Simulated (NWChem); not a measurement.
System: InNH₆O; SMILES of its parts N.[OH][InH2]

NWChem printed, in part:

```
             Northwest Computational Chemistry Package (NWChem) 7.3.0
             --------------------------------------------------------

 C1  symmetry detected

                             Geometry "geometry" -> ""
                             -------------------------

 Output coordinates in angstroms (scale by  1.889725989 to convert to a.u.)

  No.       Tag          Charge          X              Y              Z
 ---- ---------------- ---------- -------------- -------------- --------------
    1 In                  49.0000    -0.14275005     0.44913811     0.00458858
    2 H                    1.0000    -0.65110460     0.97163933     1.57139546
    3 H                    1.0000    -0.57864311     1.05874814    -1.55933320
    4 O                    8.0000     1.65616880    -0.55924719     0.05445363
    5 H                    1.0000     2.31419013    -0.26744992    -0.58339905
    6 N                    7.0000    -0.74919444    -1.82709360    -0.00833867
    7 H                    1.0000    -1.19564845    -2.23504522    -0.82739546
    8 H                    1.0000    -1.16123608    -2.23913724     0.82682086
    9 H                    1.0000     0.26220534    -2.03288956    -0.03018751

 Effective nuclear repulsion energy (a.u.)     284.5472060568

 Summary of "ao basis" -> "ao basis" (spherical)
 ------------------------------------------------------------------------------
       Tag                 Description            Shells   Functions and Types
 ---------------- ------------------------------  ------  ---------------------
 In                         def2-svp                10       26   4s4p2d
 H                          def2-svp                 3        5   2s1p
 O                          def2-svp                 6       14   3s2p1d
 N                          def2-svp                 6       14   3s2p1d

            General Information
            -------------------
          SCF calculation type: DFT
          Wavefunction type:  closed shell.
          No. of atoms     :     9
          No. of electrons :    42
           Alpha electrons :    21
            Beta electrons :    21
          Charge           :     0
          Spin multiplicity:     1
          Use of symmetry is: off; symmetry adaption is: off
          Maximum number of iterations: 150
          AO basis - number of functions:    84
                     number of shells:    40
          Convergence on energy requested:  1.00D-06
          Convergence on density requested:  1.00D-05
          Convergence on gradient requested:  5.00D-04

              XC Information
              --------------
          PerdewBurkeErnzerhof Exchange Functional  1.000
            Perdew 1991 LDA Correlation Functional  1.000 local
           PerdewBurkeErnz. Correlation Functional  1.000 non-local

             Grid Information
             ----------------
          Grid used for XC integration:  medium
          Radial quadrature: Mura-Knowles
          Angular quadrature: Lebedev.
          Tag              B.-S. Rad. Rad. Pts. Rad. Cut. Ang. Pts.
          ---              ---------- --------- --------- ---------
          In                  1.55      123          10.0       590
          H                   0.35       45          11.0       434
          O                   0.60       49          10.0       434
          N                   0.65       49          10.0       434
          Grid pruning is: on
          Number of quadrature shells:   491
          Spatial weights used:  Erf1

      Superposition of Atomic Density Guess
      -------------------------------------

 Sum of atomic energies:        -349.98131140

      Non-variational initial energy
      ------------------------------

 Total energy =    -321.863913
 1-e energy   =    -801.694764
 2-e energy   =     335.319293
 HOMO         =      -0.332251
 LUMO         =       0.017540

     ---------------------------------------------
      Total Density - Mulliken Population Analysis
     ---------------------------------------------

    Atom       Charge   Shell Charges
 -----------   ------   -------------------------------------------------------
    1 In  21    20.14   2.60 -0.60  0.76  0.36  3.23  2.77  0.70  0.26  9.70  0.36
    2 H    1     1.18   0.66  0.51  0.01
    3 H    1     1.18   0.66  0.52  0.01
    4 O    8     9.03   1.99  1.12  0.69  3.15  2.09  0.00
    5 H    1     0.67   0.54  0.07  0.06
    6 N    7     7.52   1.99  1.01  0.43  2.49  1.60  0.01
    7 H    1     0.75   0.59  0.12  0.04
    8 H    1     0.75   0.59  0.12  0.04
    9 H    1     0.77   0.58  0.14  0.04

   convergence    iter        energy       DeltaE   RMS-Dens  Diis-err
 ---------------- ----- ----------------- --------- --------- ---------
 d= 0,ls=0.0,diis     1   -323.3566851133 -4.68D+02  3.97D-02  8.24D-01
 d= 0,ls=0.0,diis     2   -322.0210013593  1.34D+00  3.43D-02  1.12D+01
 d= 0,ls=0.0,diis     3   -323.4540302761 -1.43D+00  3.79D-03  6.09D-02
 d= 0,ls=0.0,diis     4   -323.4548028316 -7.73D-04  1.81D-03  6.26D-02
 d= 0,ls=0.0,diis     5   -323.4613999022 -6.60D-03  4.53D-04  2.36D-03
  Resetting Diis
 d= 0,ls=0.0,diis     6   -323.4617093924 -3.09D-04  9.08D-05  3.51D-05
 d= 0,ls=0.0,diis     7   -323.4617139692 -4.58D-06  5.48D-05  3.85D-06
 d= 0,ls=0.0,diis     8   -323.4617138883  8.09D-08  2.82D-05  4.77D-06
 d= 0,ls=0.0,diis     9   -323.4617145107 -6.22D-07  3.27D-06  1.12D-07

         Total DFT energy =     -323.461714510686
      One electron energy =     -805.116584839046
           Coulomb energy =      371.411988073158
    Exchange-Corr. energy =      -34.268675898179
 Nuclear repulsion energy =      144.511558153382

 Numeric. integr. density =       41.999978514032

                       DFT Final Molecular Orbital Analysis
                       ------------------------------------

 Vector   19  Occ=2.000000D+00  E=-2.434910D-01
              MO Center= -1.7D-01,  6.1D-01,  3.2D-01, r^2= 3.6D+00
   Bfn.  Coefficient  Atom+Function         Bfn.  Coefficient  Atom+Function
  ----- ------------  ---------------      ----- ------------  ---------------
    27      0.331577  2 H  s                 13      0.312985  1 In pz
    32     -0.240385  3 H  s                 28      0.191145  2 H  s
    40      0.178702  4 O  px                16      0.152924  1 In pz
    42      0.135598  4 O  pz                33     -0.129284  3 H  s
    43      0.118201  4 O  px                10     -0.108989  1 In pz

 Vector   20  Occ=2.000000D+00  E=-2.207342D-01
              MO Center=  1.1D+00, -2.9D-01, -1.5D-01, r^2= 2.5D+00
   Bfn.  Coefficient  Atom+Function         Bfn.  Coefficient  Atom+Function
  ----- ------------  ---------------      ----- ------------  ---------------
    41      0.491515  4 O  py                44      0.358376  4 O  py
    11      0.205076  1 In px                40     -0.192893  4 O  px
    32     -0.179193  3 H  s                 33     -0.171847  3 H  s
    43     -0.138100  4 O  px                81     -0.137712  9 H  s
    58      0.115249  6 N  s                 42     -0.104732  4 O  pz

 Vector   21  Occ=2.000000D+00  E=-1.940765D-01
              MO Center=  1.3D+00, -3.7D-01,  5.4D-02, r^2= 2.0D+00
   Bfn.  Coefficient  Atom+Function         Bfn.  Coefficient  Atom+Function
  ----- ------------  ---------------      ----- ------------  ---------------
    42      0.447874  4 O  pz                45      0.344738  4 O  pz
    40      0.262172  4 O  px                41      0.250031  4 O  py
    43      0.204890  4 O  px                44      0.192500  4 O  py
    28     -0.179074  2 H  s                 33      0.170630  3 H  s
    58      0.134566  6 N  s                 32      0.122592  3 H  s

 Vector   22  Occ=0.000000D+00  E=-2.265801D-02
              MO Center= -2.4D-01,  2.8D-01, -1.3D-02, r^2= 6.4D+00
   Bfn.  Coefficient  Atom+Function         Bfn.  Coefficient  Atom+Function
  ----- ------------  ---------------      ----- ------------  ---------------
    58      0.556388  6 N  s                 14      0.534503  1 In px
    15      0.516004  1 In py                12      0.259515  1 In py
    71     -0.256979  7 H  s                 11      0.245023  1 In px
    76     -0.229789  8 H  s                 41     -0.176717  4 O  py
    57      0.170319  6 N  s                 44     -0.161783  4 O  py

 Vector   23  Occ=0.000000D+00  E=-5.113970D-03
              MO Center=  3.9D-02, -6.0D-01, -1.4D-01, r^2= 6.7D+00
   Bfn.  Coefficient  Atom+Function         Bfn.  Coefficient  Atom+Function
  ----- ------------  ---------------      ----- ------------  ---------------
    58      0.839779  6 N  s                  4     -0.575879  1 In s
    71     -0.485378  7 H  s                 76     -0.468724  8 H  s
    39      0.447114  4 O  s                 14     -0.388654  1 In px
     3     -0.333848  1 In s                 33      0.321824  3 H  s
    15      0.267306  1 In py                28      0.227428  2 H  s

 Vector   24  Occ=0.000000D+00  E= 2.742748D-02
              MO Center= -7.8D-01,  9.9D-01, -2.4D-02, r^2= 4.7D+00
   Bfn.  Coefficient  Atom+Function         Bfn.  Coefficient  Atom+Function
  ----- ------------  ---------------      ----- ------------  ---------------
    28      0.860983  2 H  s                  4     -0.771775  1 In s
    33      0.756759  3 H  s                 14      0.663388  1 In px
    15     -0.584574  1 In py                 3     -0.534538  1 In s
     1      0.231810  1 In s                 27      0.223871  2 H  s
    32      0.214922  3 H  s                 11      0.203091  1 In px

     ---------------------------------------------
      Total Density - Mulliken Population Analysis
     ---------------------------------------------

    Atom       Charge   Shell Charges
 -----------   ------   -------------------------------------------------------
    1 In  21    20.67   2.60 -0.60  0.91  0.24  3.22  2.79  1.04  0.36  9.61  0.50
    2 H    1     1.11   0.67  0.43  0.01
    3 H    1     1.12   0.67  0.44  0.01
    4 O    8     8.48   1.99  1.07  0.71  2.82  1.88  0.01
    5 H    1     0.84   0.69  0.08  0.07
    6 N    7     7.19   1.99  1.00  0.40  2.45  1.34  0.01
    7 H    1     0.86   0.71  0.11  0.05
    8 H    1     0.86   0.71  0.11  0.05
    9 H    1     0.87   0.67  0.15  0.05

     -------------------------------------------
      Total Density - Lowdin Population Analysis
     -------------------------------------------

    Atom       Charge   Shell Charges
 -----------   ------   -------------------------------------------------------
    1 In  21    20.81   1.38  0.54  0.65  0.41  3.03  2.85  1.12  0.54  9.34  0.93
    2 H    1     1.11   0.59  0.50  0.02
    3 H    1     1.11   0.59  0.50  0.02
    4 O    8     8.31   1.97  0.90  0.64  2.67  2.11  0.01
    5 H    1     0.95   0.57  0.19  0.19
    6 N    7     6.97   1.97  0.70  0.42  2.21  1.65  0.03
    7 H    1     0.91   0.59  0.20  0.12
    8 H    1     0.91   0.59  0.20  0.12
    9 H    1     0.92   0.56  0.22  0.13

     Multipole analysis of the density
     ---------------------------------

     L   x y z        total         alpha         beta         nuclear
     -   - - -        -----         -----         ----         -------
     0   0 0 0      0.000000    -21.000000    -21.000000     42.000000

     1   1 0 0     -0.621230     -4.087234     -4.087234      7.553238
     1   0 1 0     -1.123256     11.320843     11.320843    -23.764943
     1   0 0 1     -0.388879     -0.073043     -0.073043     -0.242793

     2   2 0 0    -27.316372    -76.618144    -76.618144    125.919916
     2   1 1 0      4.672922     -4.272020     -4.272020     13.216962
     2   1 0 1     -1.931829      0.280863      0.280863     -2.493554
     2   0 2 0    -23.051604    -94.346899    -94.346899    165.642194
     2   0 1 1      0.325265      0.167113      0.167113     -0.008961
     2   0 0 2    -29.522923    -26.608353    -26.608353     23.693783

            General Information
            -------------------
          SCF calculation type: DFT
          Wavefunction type:  closed shell.
          No. of atoms     :     9
          No. of electrons :    42
           Alpha electrons :    21
            Beta electrons :    21
          Charge           :     0
          Spin multiplicity:     1
          Use of symmetry is: off; symmetry adaption is: off
          Maximum number of iterations: 150
          AO basis - number of functions:    84
                     number of shells:    40
          Convergence on energy requested:  1.00D-06
          Convergence on density requested:  1.00D-05
          Convergence on gradient requested:  5.00D-04

              XC Information
              --------------
          PerdewBurkeErnzerhof Exchange Functional  1.000
            Perdew 1991 LDA Correlation Functional  1.000 local
           PerdewBurkeErnz. Correlation Functional  1.000 non-local

             Grid Information
             ----------------
          Grid used for XC integration:  medium
          Radial quadrature: Mura-Knowles
          Angular quadrature: Lebedev.
          Tag              B.-S. Rad. Rad. Pts. Rad. Cut. Ang. Pts.
          ---              ---------- --------- --------- ---------
          In                  1.55      123          10.0       590
          H                   0.35       45          11.0       434
          O                   0.60       49          10.0       434
          N                   0.65       49          10.0       434
          Grid pruning is: on
          Number of quadrature shells:   491
          Spatial weights used:  Erf1

          Convergence Information
          -----------------------
          Convergence aids based upon iterative change in
          total energy or number of iterations.
          Levelshifting, if invoked, occurs when the
          HOMO/LUMO gap drops below (HL_TOL):  1.00D-02
          DIIS, if invoked, will attempt to extrapolate
          using up to (NFOCK): 10 stored Fock matrices.

                    Damping( 0%)  Levelshifting(0.5)       DIIS
                  --------------- ------------------- ---------------
          dE  on:    start            ASAP                start
          dE off:    2 iters        150 iters           150 iters

                            NWChem DFT Gradient Module
                            --------------------------

  charge          =   0.00
  wavefunction    = closed shell

                         DFT ENERGY GRADIENTS

    atom               coordinates                        gradient
                 x          y          z           x          y          z
   1 In     -0.269758   0.848748   0.008671    0.003680  -0.005118   0.000912
   2 H      -1.230409   1.836132   2.969507    0.000628  -0.000356  -0.002693
   3 H      -1.093477   2.000744  -2.946712    0.000855  -0.000942   0.002764
   4 O       3.129705  -1.056824   0.102902    0.001298   0.007485  -0.008991
   5 H       4.373185  -0.505407  -1.102464   -0.007231  -0.003755   0.008048
   6 N      -1.415772  -3.452706  -0.015758    0.002251  -0.004663  -0.000390
   7 H      -2.259448  -4.223623  -1.563551    0.003291   0.002934   0.006114
   8 H      -2.194418  -4.231356   1.562465    0.003186   0.003112  -0.006230
   9 H       0.495496  -3.841604  -0.057046   -0.007958   0.001305   0.000466
```

Level: PBE/def2-SVP with def2 effective core potentials on In. Structure relaxed at the PBE0/def2-SVP level. def2 effective core potentials on In; no spin-orbit coupling.

Question: Write an input that gives this output.

Answer: This is not unique; one that fits is the input that was run:
```
start job
memory heap 200 mb stack 900 mb global 1100 mb
geometry units angstroms noautoz
  In    -0.306455     0.376366     0.025921
  H     -1.041858     0.630075     1.569012
  H     -0.885427     0.789150    -1.555812
  O      1.741099     0.160474     0.153787
  H      2.254793     0.698833    -0.455542
  N      0.038052    -1.953684    -0.010884
  H     -0.177674    -2.491630    -0.847948
  H     -0.210211    -2.508433     0.806226
  H      1.048359    -1.742575     0.010833
end
basis spherical
  * library def2-svp
end
ecp
  In library def2-ecp
end
dft
  xc xpbe96 cpbe96
  iterations 150
  mulliken
end
task dft gradient
```
